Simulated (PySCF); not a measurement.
Property card for `CC(C)(C)C#CC1=CC=[O+][BH2-]O1`

Compound: C9H13BO2.
Cartesian coordinates in Å at the PBE0-D3(BJ)/def2-SVP level; atoms count from 1:
```xyz
25
C9H13BO2 angstrom
C     -2.730   -2.370   -2.744
C     -2.685   -1.668   -1.378
C     -3.637   -0.463   -1.368
C     -3.073   -2.656   -0.266
C     -1.319   -1.201   -1.129
C     -0.184   -0.815   -0.924
C      1.136   -0.326   -0.687
C      1.332    0.952   -0.128
C      2.589    1.202    0.410
O      3.607    0.472    0.200
B      3.531   -0.539   -0.949
O      2.114   -1.112   -0.928
H     -2.047   -3.232   -2.768
H     -2.444   -1.682   -3.552
H     -3.752   -2.730   -2.940
H     -3.610    0.055   -0.398
H     -3.367    0.260   -2.152
H     -4.668   -0.802   -1.551
H     -4.098   -3.018   -0.439
H     -2.397   -3.523   -0.252
H     -3.038   -2.175    0.723
H      0.486    1.602    0.085
H      2.740    2.037    1.111
H      3.665    0.084   -1.995
H      4.318   -1.436   -0.742
```

Among its groups: alkyne and C=C double bond.

From PBE0-D3(BJ)/def2-SVP geometry optimisation, gas phase (PySCF):

| Item | Value |
| --- | --- |
| Point group | C1 |
| Rotational constants A, B, C | 2.501, 0.369, 0.349 GHz |

From wB97X-D/def2-SVPD ground state and vertical TDDFT (core frozen in the response) (PySCF):

| Property | Result |
| --- | --- |
| Dipole moment | 6.30 D |
| HOMO energy | -8.84 eV |
| LUMO energy | -0.93 eV |
| HOMO–LUMO gap | 7.91 eV |
| Lowest singlet excitation | 3.65 eV (340 nm, f = 0.086) |
| Strongest line among the 10 lowest singlet transitions | S3 at 4.91 eV (252 nm, f = 0.335) |
| Lowest triplet excitation (Tamm–Dancoff) | 2.65 eV |
| Static isotropic polarisability | 139.4 au |
| Electronic spatial extent ⟨r²⟩ about the centre of nuclear charge | 3214 bohr² |

PBE0/pcSseg-1 ground state and GIAO shieldings, non-relativistic (PySCF):

| Item | Value |
| --- | --- |
| Lowest Hirshfeld atomic charge | -0.11 e on C1, C3, C4, C8, O10, O12, H24 |
| Highest Hirshfeld atomic charge | +0.16 e on C7 |
| 13C chemical shifts (computed TMS as zero) by class | 184.8 (C9), 175.8 (C7), 120.6 (C5), 111.2 (C8), 82.8 (C6), 31.6 (C1/C3/C4), 28.9 (C2) ppm |
| 1H chemical shifts (computed TMS as zero) by class | 7.65 (H23), 5.61 (H22), 3.74 (H24/H25), 1.30 (H13/H14/H15/H16/H17/H18/H19/H20/H21) ppm |
| Isotropic shieldings of nuclei other than C and H, by class | 101 (B11), 52 (O12), 54 (O10) ppm |
| Mayer bond orders between heavy atoms | C1–C2 1.03, C2–C3 1.02, C2–C4 1.02, C2–C5 0.88, C5–C6 2.32, C6–C7 1.10, C7–C8 1.31, C8–C9 1.41, C9–O10 1.40, O10–B11 0.67, B11–O12 0.66, O12–C7 1.40 |

From B3LYP/pcJ-1 indirect spin-spin coupling, non-relativistic, gas phase; spin–dipole term left out for some pairs (PySCF):

| Quantity | Value |
| --- | --- |
| Largest of the computed one-bond spin–spin couplings (means over like bonds) | 13C–1H +190.3 (C9–H23), 13C–1H +183.2 (C8–H22), 11B–1H +138.6 (B11–H24 and 1 like it), 13C–1H +136.0 (C1–H13 and 8 like it), 17O–11B +10.6 (O12–B11), 17O–11B +10.3 (O10–B11) Hz |

Monoisotopic mass from the formula: 164.1009 u.

The dipole equals about 21.0 × 10⁻³⁰ C·m (1 D = 3.33564 × 10⁻³⁰ C·m). In wavenumbers S1 is 29400 cm⁻¹ (1 eV = 8065.54 cm⁻¹). The largest Löwdin shares of the HOMO are 0.21 on C8, 0.17 on O10, 0.13 on O12 and 0.13 on B11. The polarisability is 20.65 Å³ as a volume (1 au = 0.148185 Å³), or 1.58 au for each of the 88 electrons. The largest Löwdin shares of the LUMO are 0.23 on C7, 0.18 on C9, 0.14 on O12 and 0.12 on C5. The principal polarisabilities are 98.4, 120.0 and 199.7 au; their mean is the isotropic value. S1 lies 4.26 eV below the HOMO–LUMO gap; its leading configuration is HOMO→LUMO, weight 0.96.

One conformer (not necessarily the lowest) at the PBE0-D3(BJ)/def2-SVP geometry, without solvent or vibrations. NMR classes are plain means over equivalent atoms (diastereotopic ones count apart unless rotation or inversion swaps them), as if these changed places fast; in this geometry the members of some classes differ.

Wall-clock times with 25 atoms in the input: PBE0/pcSseg-1 NMR shielding, 42 s; TDDFT wB97X-D/def2-SVPD, 82 s; B3LYP/pcJ-1 indirect spin-spin coupling, 2.1 min; PBE0-D3(BJ)/def2-SVP geometry optimisation, 7.1 min. They ran on 2 threads of AMD EPYC 7B13. This isn't a like-for-like benchmark. The hosts were shared with other jobs, which can slow a run.
